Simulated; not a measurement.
**Question.** Name a neutral molecule of B, C, O and H with HOMO energy (PBE/def2-TZVPP) between -6.80 and -6.50 eV and size of the dipole moment (ωB97M-V/def2-TZVPP) between 1.45 and 1.75 D (PBE0-D4/def2-TZVP geometry).

**Answer.** `COB(O)C(C)C` (-6.68 eV, 1.72 D); `CCB(C)O` (-6.71 eV, 1.50 D). Other molecules can fit too; these were computed, each in one conformer that needn't be the lowest.

Wall-clock time of a run on species here: PBE0-D4/def2-TZVP vibrational analysis, 3.1 min. It ran on 4 threads of Arm Neoverse V2. Shared host; development build.
